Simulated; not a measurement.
Cost and result up the ladder for GeH3(NHEt) (C₂H₉GeN) (13 atoms). Charge 0, multiplicity 1. Geometry: PBE-D4/def2-SVP.

```xyz
13

C    -0.2603    0.4154   -0.6251
C     0.6874    1.4185   -1.2813
Ge   -0.5622   -1.3899    1.5906
N     0.4249   -0.3764    0.3920
H     0.4606   -2.1146    2.5019
H    -1.4323   -0.3977    2.4065
H    -1.5112   -2.4465    0.9303
H     1.2175   -0.8944   -0.0058
H    -0.7482   -0.2039   -1.4229
H    -1.0907    0.9669   -0.1287
H     1.1417    2.0827   -0.5185
H     0.1583    2.0432   -2.0295
H     1.5144    0.8967   -1.8095
```

The program on 2 threads of Intel Xeon Platinum 8259CL on a shared host. Times are rough, and most runs start from the orbitals of an earlier one. ωB97M-V/def2-TZVP serves as the yardstick here, not as an exact answer. Differences are given only for rows in sets of like size (and for xTB, whose basis is part of the method), since another set adds its own error. Binding counts from free atoms at the same level (C triplet, Ge triplet, N quartet, H doublet; other spins of the atoms weren't run), without zero-point energy or a counterpoise term.

LC-ωPBE has ω = 0.4 bohr⁻¹. Correlated methods freeze 12 core orbitals; core or outer-core shells of Ge are correlated, in sets that lack core-valence functions. The rows differ in basis, and correlated rows in double-zeta sets carry the largest basis error. Another isomer (singlet) lies 0.25 eV lower at PBE0-D4/def2-TZVP; other spin states weren't run for this one.

Correlated methods converge slowly with the basis, most of all in double-zeta sets.

```json
{"level": "HF/STO-3G", "functions": "42", "wall time": "0.45 s"}
{"level": "PBE-D4/def2-SVP", "functions": "119", "wall time": "2.3 s"}
{"level": "PBE0-D4/def2-SVP", "functions": "119", "wall time": "3 s"}
{"level": "PBE-D4/def2-TZVP (with forces)", "functions": "195", "wall time": "3.9 s"}
{"level": "PBE0-D4/def2-TZVP", "functions": "195", "wall time": "4.3 s"}
{"level": "CAM-B3LYP-D4/def2-TZVP", "functions": "195", "wall time": "5.5 s"}
{"level": "r2SCAN-D4/def2-TZVP", "functions": "195", "wall time": "5.5 s"}
{"level": "LC-ωPBE/def2-TZVP", "functions": "195", "wall time": "6 s"}
{"level": "MP2/def2-TZVP", "functions": "195", "wall time": "6 s"}
{"level": "ωB97M-V/def2-TZVP", "functions": "195", "wall time": "15 s"}
{"level": "CCSD(T)/def2-SVP", "functions": "119", "wall time": "22 s"}
```

**Question.** Estimate what each level gives for the binding energy per atom (eV).

**Answer.** 
| level | binding energy per atom (eV) | difference from ωB97M-V/def2-TZVP (eV) |
| --- | --- | --- |
| HF/STO-3G | 3.36 | – |
| PBE-D4/def2-SVP | 3.59 | – |
| PBE0-D4/def2-SVP | 3.55 | – |
| PBE-D4/def2-TZVP (with forces) | 3.57 | 0.04 |
| PBE0-D4/def2-TZVP | 3.52 | 0.00 |
| CAM-B3LYP-D4/def2-TZVP | 3.55 | 0.02 |
| r2SCAN-D4/def2-TZVP | 3.52 | -0.01 |
| LC-ωPBE/def2-TZVP | 3.51 | -0.02 |
| MP2/def2-TZVP | 3.40 | -0.12 |
| ωB97M-V/def2-TZVP | 3.53 | 0.00 |
| CCSD(T)/def2-SVP | 3.36 | – |
